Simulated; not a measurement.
Problem. Species: Cf57+. Configuration: [Kr] 4d5. Calculated with a radial shooting solver on a logarithmic mesh with Libxc functionals: Dirac Kohn-Sham, LB94 model potential, spin-unpolarised, spherical densities, finite nucleus; open shells fill j = l - 1/2 first; Fermi nuclear charge, rms radius 5.84 fm (estimated from 0.836 A^(1/3) + 0.57 fm).

Spin-orbit splittings of the eigenvalues, e(l+1/2) - e(l-1/2), with zeta = 2 splitting/(2l+1) and mean radii in bohr:

| shell | occ. | splitting (eV) | zeta (eV) | <r> j=l-1/2 | <r> j=l+1/2 |
|---|---|---|---|---|---|
| 2p | 6 | 5307 | 3538 | 0.04088 | 0.05196 |
| 3p | 6 | ? | ? | 0.1235 | 0.1423 |
| 3d | 10 | 250.2 | 100.1 | 0.1222 | 0.1276 |
| 4p | 6 | 416.8 | 277.8 | 0.2630 | 0.2920 |
| 4d | 5 | 82.50 | 33.00 | 0.2786 | 0.2863 |
| 5p | 0 | 184.6 | 123.1 | 0.4588 | 0.4957 |

Estimate the 3p splitting.

Solution. 1272 eV (zeta = 847.7 eV).

The calculation behind this took 0.14 s (wall time) on one thread (processor not recorded).
